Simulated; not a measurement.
Nudged elastic band run: H8O4SiSn

The input (input.yaml):

```yaml
crystal:
  periodic: [false, false, false]
  atoms:
    - { symbol: Sn, position_ang: [-0.294519, -0.090595, 0.513343] }
    - { symbol: H, position_ang: [-1.075725, -0.703614, 1.919848] }
    - { symbol: O, position_ang: [1.731263, -0.48579, 0.548597] }
    - { symbol: H, position_ang: [2.045216, -0.743693, -0.341014] }
    - { symbol: O, position_ang: [-0.866911, 1.667037, -0.263183] }
    - { symbol: H, position_ang: [-1.32401, 1.457928, -1.103144] }
    - { symbol: O, position_ang: [-0.74436, -1.169921, -1.144351] }
    - { symbol: H, position_ang: [-0.789091, -2.122037, -0.933106] }
    - { symbol: O, position_ang: [0.902291, 1.413551, 1.862408] }
    - { symbol: Si, position_ang: [2.61205, 1.422417, 1.447599] }
    - { symbol: H, position_ang: [3.429543, 0.431727, 2.211391] }
    - { symbol: H, position_ang: [3.000397, 1.645434, 0.013794] }
    - { symbol: H, position_ang: [2.934749, 2.764494, 2.093521] }
    - { symbol: H, position_ang: [0.546807, 2.314164, 1.986598] }
basis:
  gaussian: { orbitals: def2-SVP }
hamiltonian:
  xc: pbe
neb:
  order_check: false
  images: 7
  f_tol: 0.05
  max_iterations: 60
  final_atoms:
    - { symbol: Sn, position_ang: [0.41378537, 0.22567574, -0.39232024] }
    - { symbol: H, position_ang: [-1.28913371, -0.01384646, 3.24238019] }
    - { symbol: O, position_ang: [1.87053838, -0.5479646, -1.51639709] }
    - { symbol: H, position_ang: [2.02032529, -1.47227787, -1.23090547] }
    - { symbol: O, position_ang: [-0.44239483, 1.71303159, -1.40164917] }
    - { symbol: H, position_ang: [-0.63762264, 1.39977901, -2.30848877] }
    - { symbol: O, position_ang: [-0.80975854, -1.24912908, 0.16517906] }
    - { symbol: H, position_ang: [-1.16218569, -1.01858203, 1.05008577] }
    - { symbol: O, position_ang: [1.08366619, 1.04890499, 1.29751654] }
    - { symbol: Si, position_ang: [2.59405612, 1.70438047, 1.66063525] }
    - { symbol: H, position_ang: [3.64452658, 0.62993148, 1.78332902] }
    - { symbol: H, position_ang: [3.04384088, 2.6857552, 0.60995363] }
    - { symbol: H, position_ang: [2.45961612, 2.41042374, 2.97991541] }
    - { symbol: H, position_ang: [-0.68155954, 0.28501982, 2.87306686] }
  initial_path:
    images:
      - { positions_ang: [[-0.294519, -0.090595, 0.513343], [-1.075725, -0.703614, 1.919848], [1.731263, -0.48579, 0.548597], [2.045216, -0.743693, -0.341014], [-0.866911, 1.667037, -0.263183], [-1.32401, 1.457928, -1.103144], [-0.74436, -1.169921, -1.144351], [-0.789091, -2.122037, -0.933106], [0.902291, 1.413551, 1.862408], [2.61205, 1.422417, 1.447599], [3.429543, 0.431727, 2.211391], [3.000397, 1.645434, 0.013794], [2.934749, 2.764494, 2.093521], [0.546807, 2.314164, 1.986598]] }
      - { positions_ang: [[-0.21941808, -0.06591486, 0.38125248], [-0.83686835, -0.4878967, 1.95630774], [1.77006431, -0.40146765, 0.2751449], [2.07091581, -0.83866766, -0.39967207], [-0.84333207, 1.65227437, -0.40589949], [-1.42499763, 1.44815135, -1.10276802], [-0.80229667, -1.27164413, -1.01202989], [-0.96812078, -2.08092981, -0.66074075], [0.99104581, 1.50242715, 1.55899417], [2.59942458, 1.48709518, 1.51168573], [3.30935032, 0.39506455, 2.12978805], [3.17196131, 1.84152854, 0.29824042], [2.74714305, 2.63635125, 2.3185738], [0.5428284, 1.98473042, 1.96342393]] }
      - { positions_ang: [[-0.14431717, -0.04123472, 0.24916195], [-0.5980117, -0.2721794, 1.99276748], [1.80886561, -0.31714529, 0.0016928], [2.09661562, -0.93364232, -0.45833014], [-0.81975313, 1.63751175, -0.54861598], [-1.52598526, 1.43837469, -1.10239203], [-0.86023333, -1.37336727, -0.87970878], [-1.14715057, -2.03982262, -0.38837551], [1.07980062, 1.59130331, 1.25558035], [2.58679916, 1.55177336, 1.57577247], [3.18915764, 0.35840209, 2.0481851], [3.34352562, 2.03762308, 0.58268684], [2.5595371, 2.5082085, 2.54362659], [0.53884979, 1.65529683, 1.94024985]] }
      - { positions_ang: [[-0.06921625, -0.01655457, 0.11707143], [-0.35915505, -0.05646209, 2.02922722], [1.84766692, -0.23282294, -0.27175931], [2.12231543, -1.02861697, -0.51698822], [-0.7961742, 1.62274912, -0.69133246], [-1.6269729, 1.42859804, -1.10201605], [-0.91817, -1.4750904, -0.74738767], [-1.32618035, -1.99871542, -0.11601026], [1.16855543, 1.68017946, 0.95216652], [2.57417374, 1.61645154, 1.6398592], [3.06896496, 0.32173964, 1.96658216], [3.51508993, 2.23371762, 0.86713326], [2.37193115, 2.38006575, 2.76867939], [0.53487119, 1.32586325, 1.91707578]] }
      - { positions_ang: [[0.00588466, 0.00812557, -0.01501909], [-0.1202984, 0.15925521, 2.06568696], [1.88646822, -0.14850059, -0.54521141], [2.14801523, -1.12359163, -0.57564629], [-0.77259526, 1.60798649, -0.83404895], [-1.72796053, 1.41882138, -1.10164007], [-0.97610666, -1.57681354, -0.61506655], [-1.50521014, -1.95760823, 0.15635499], [1.25731024, 1.76905562, 0.6487527], [2.56154832, 1.68112971, 1.70394594], [2.94877227, 0.28507718, 1.88497921], [3.68665424, 2.42981216, 1.15157968], [2.18432521, 2.25192301, 2.99373218], [0.53089259, 0.99642966, 1.89390171]] }
      - { positions_ang: [[0.10785984, 0.06251311, -0.10934438], [-0.41250722, 0.11597979, 2.35986027], [1.88248576, -0.24836659, -0.78800783], [2.11609275, -1.21076319, -0.73946108], [-0.69004515, 1.63424777, -0.97594901], [-1.45537606, 1.41406079, -1.40335224], [-0.93451963, -1.49489243, -0.42000515], [-1.41945402, -1.72285168, 0.37978768], [1.21389923, 1.58901796, 0.81094366], [2.56967527, 1.6869424, 1.69311827], [3.12271085, 0.37129076, 1.85956666], [3.5259509, 2.49379792, 1.01617317], [2.25314793, 2.29154819, 2.99027799], [0.22777956, 0.8185772, 2.138693]] }
      - { positions_ang: [[0.20983502, 0.11690066, -0.20366967], [-0.70471605, 0.07270438, 2.65403358], [1.8785033, -0.3482326, -1.03080425], [2.08417026, -1.29793475, -0.90327588], [-0.60749504, 1.66050904, -1.11784906], [-1.18279158, 1.4093002, -1.70506442], [-0.8929326, -1.41297131, -0.22494375], [-1.33369791, -1.48809513, 0.60322038], [1.17048822, 1.4089803, 0.97313462], [2.57780222, 1.69275509, 1.6822906], [3.29664943, 0.45750433, 1.83415411], [3.36524756, 2.55778368, 0.88076666], [2.32197066, 2.33117337, 2.9868238], [-0.07533348, 0.64072474, 2.38348429]] }
      - { positions_ang: [[0.31181019, 0.1712882, -0.29799495], [-0.99692488, 0.02942896, 2.94820688], [1.87452084, -0.4480986, -1.27360067], [2.05224778, -1.38510631, -1.06709067], [-0.52494493, 1.68677032, -1.25974912], [-0.91020711, 1.4045396, -2.00677659], [-0.85134557, -1.3310502, -0.02988234], [-1.2479418, -1.25333858, 0.82665307], [1.1270772, 1.22894264, 1.13532558], [2.58592917, 1.69856778, 1.67146292], [3.470588, 0.54371791, 1.80874157], [3.20454422, 2.62176944, 0.74536015], [2.39079339, 2.37079856, 2.9833696], [-0.37844651, 0.46287228, 2.62827557]] }
      - { positions_ang: [[0.41378537, 0.22567574, -0.39232024], [-1.28913371, -0.01384646, 3.24238019], [1.87053838, -0.5479646, -1.51639709], [2.02032529, -1.47227787, -1.23090547], [-0.44239483, 1.71303159, -1.40164917], [-0.63762264, 1.39977901, -2.30848877], [-0.80975854, -1.24912908, 0.16517906], [-1.16218569, -1.01858203, 1.05008577], [1.08366619, 1.04890499, 1.29751654], [2.59405612, 1.70438047, 1.66063525], [3.64452658, 0.62993148, 1.78332902], [3.04384088, 2.6857552, 0.60995363], [2.45961612, 2.41042374, 2.97991541], [-0.68155954, 0.28501982, 2.87306686]] }
```

Run as:

```bash
$ dft run input.yaml --threads 4 --pin off --max-ram 5120MiB --backend cpu --events-out ev --progress --plain --runs-dir out
```

Output, in part (warnings, iteration lines, the closing report on the highest movable image, with atoms numbered from 0):

```
NEB end point (image 0): max|allowed force component| = 1.860e-2 eV/Å (the criterion of neb.relax_end_points is 1.000e-2)
NEB end point (image 8): max|allowed force component| = 2.412e-2 eV/Å (the criterion of neb.relax_end_points is 1.000e-2)
NEB iter   1: max|band force component| = 1.296e1 eV/Å  barrier→ = 3.5844 eV  barrier← = 3.1464 eV  Δτ_max = 0.2000 Å  (271 SCF iters)
NEB iter   2: max|band force component| = 4.132e0 eV/Å  barrier→ = 2.2017 eV  barrier← = 1.7637 eV  Δτ_max = 0.2000 Å  (246 SCF iters)
NEB iter   3: max|band force component| = 3.200e0 eV/Å  barrier→ = 1.8494 eV  barrier← = 1.4114 eV  Δτ_max = 0.2000 Å  (227 SCF iters)
NEB iter   4: max|band force component| = 6.772e-1 eV/Å  barrier→ = 1.6548 eV  barrier← = 1.2169 eV  Δτ_max = 0.2000 Å  (225 SCF iters)
NEB iter   5: max|band force component| = 5.241e-1 eV/Å  barrier→ = 1.5186 eV  barrier← = 1.0806 eV  Δτ_max = 0.2000 Å  (218 SCF iters)
NEB iter   6: max|band force component| = 5.226e-1 eV/Å  barrier→ = 1.3705 eV  barrier← = 0.9325 eV  Δτ_max = 0.2000 Å  (226 SCF iters)
NEB iter   7: max|band force component| = 1.630e0 eV/Å  barrier→ = 1.2527 eV  barrier← = 0.8148 eV  Δτ_max = 0.1026 Å  (218 SCF iters)
NEB iter   8: max|band force component| = 9.939e-1 eV/Å  barrier→ = 1.1095 eV  barrier← = 0.6716 eV  Δτ_max = 0.1031 Å  (210 SCF iters)
NEB iter   9: max|band force component| = 6.052e-1 eV/Å  barrier→ = 1.0383 eV  barrier← = 0.6004 eV  CI = image 4  Δτ_max = 0.2000 Å  (211 SCF iters)
NEB iter  10: max|band force component| = 9.774e-1 eV/Å  barrier→ = 1.2369 eV  barrier← = 0.7990 eV  CI = image 4  Δτ_max = 0.2000 Å  (212 SCF iters)
NEB iter  11: max|band force component| = 9.723e-1 eV/Å  barrier→ = 1.5085 eV  barrier← = 1.0705 eV  CI = image 4  Δτ_max = 0.1006 Å  (216 SCF iters)
NEB iter  12: max|band force component| = 7.216e-1 eV/Å  barrier→ = 1.4562 eV  barrier← = 1.0182 eV  CI = image 4  Δτ_max = 0.0948 Å  (208 SCF iters)
NEB iter  13: max|band force component| = 3.311e-1 eV/Å  barrier→ = 1.4150 eV  barrier← = 0.9770 eV  CI = image 4  Δτ_max = 0.0378 Å  (213 SCF iters)
NEB iter  14: max|band force component| = 1.105e-1 eV/Å  barrier→ = 1.4087 eV  barrier← = 0.9708 eV  CI = image 4  Δτ_max = 0.0381 Å  (215 SCF iters)
NEB iter  15: max|band force component| = 7.401e-2 eV/Å  barrier→ = 1.4057 eV  barrier← = 0.9677 eV  CI = image 4  Δτ_max = 0.0452 Å  (214 SCF iters)
NEB iter  16: max|band force component| = 4.269e-2 eV/Å  barrier→ = 1.4044 eV  barrier← = 0.9664 eV  CI = image 4  Δτ_max = 0.0440 Å  (210 SCF iters)
NEB iter  17: max|band force component| = 4.261e-2 eV/Å  barrier→ = 1.4032 eV  barrier← = 0.9652 eV  CI = image 4  Δτ_max = 0.0319 Å  (32 SCF iters)
NEB iter  18: max|band force component| = 3.591e-2 eV/Å  barrier→ = 1.4026 eV  barrier← = 0.9646 eV  CI = image 4  Δτ_max = 0.0000 Å  (247 SCF iters)
Total energy: -22005.76017574 eV, -808.6967704185 hartree
Atom 0 at     0.114873     0.205805    -0.001889 Å, force     0.015475    -0.022994    -0.005119 eV/Å
Atom 1 at    -0.701963     0.165606     1.919315 Å, force    -0.015341     0.002379    -0.011462 eV/Å
Atom 2 at     1.927108    -0.192141    -0.757937 Å, force     0.011036     0.008525    -0.001363 eV/Å
Atom 3 at     1.914397    -1.108153    -1.101366 Å, force    -0.000728    -0.006178    -0.003590 eV/Å
Atom 4 at    -0.882426     1.658138    -0.939385 Å, force    -0.006964     0.023518     0.007655 eV/Å
Atom 5 at    -1.367565     1.253354    -1.686571 Å, force    -0.000255    -0.011283    -0.004551 eV/Å
Atom 6 at    -0.729726    -1.595686    -0.337190 Å, force    -0.010073     0.020665     0.023265 eV/Å
Atom 7 at    -1.451298    -1.720518     0.311822 Å, force     0.005229    -0.010640    -0.009041 eV/Å
Atom 8 at     1.038499     1.422877     1.509682 Å, force    -0.036959    -0.030663     0.020092 eV/Å
Atom 9 at     2.693388     1.663851     1.866161 Å, force     0.004682     0.006240    -0.005182 eV/Å
Atom 10 at     3.381553     0.367664     2.191982 Å, force    -0.000806    -0.002629     0.000364 eV/Å
Atom 11 at     3.359019     2.330183     0.701395 Å, force     0.000696     0.000943    -0.004563 eV/Å
Atom 12 at     2.747140     2.561022     3.070832 Å, force    -0.001431    -0.000237     0.003528 eV/Å
Atom 13 at     0.064702     0.789099     2.065449 Å, force     0.035438     0.022353    -0.010033 eV/Å
Dipole moment:    -0.196879    -0.343691     0.093773 e Å
```

The run converged. The band force fell under the threshold earlier too, but the program's further tests of the path sent the band on. A vibrational analysis at the climbing image gives one clearly imaginary mode, 1114i cm⁻¹: a first-order saddle point. The orbitals stay closed-shell, which can raise the energy where a bond breaks towards radicals; this wasn't checked here.

Final band (atoms are numbered from 1 in the order of the input):

| image | path coordinate (Å) | energy (kJ/mol) | Sn1–H2 (Å) | O9–H14 (Å) | H2–H14 (Å) |
| --- | --- | --- | --- | --- | --- |
| 0 | 0.00 | 0.0 | 1.72 | 0.98 | 3.43 |
| 1 | 1.06 | 4.7 | 1.72 | 0.97 | 3.23 |
| 2 | 2.12 | 15.9 | 1.73 | 0.97 | 2.71 |
| 3 | 3.19 | 38.8 | 1.76 | 0.98 | 1.93 |
| 4 | 4.25 | 135.3 | 2.09 | 1.29 | 1.00 |
| 5 | 5.16 | 70.4 | 2.71 | 1.93 | 0.78 |
| 6 | 6.08 | 48.5 | 3.40 | 2.25 | 0.77 |
| 7 | 7.00 | 42.7 | 3.87 | 2.47 | 0.77 |
| 8 | 7.91 | 42.3 | 4.02 | 2.49 | 0.77 |

Time of the run: 3.6 min on 4 threads of Arm Neoverse V1, on a shared host, peak memory 0.21 GiB.
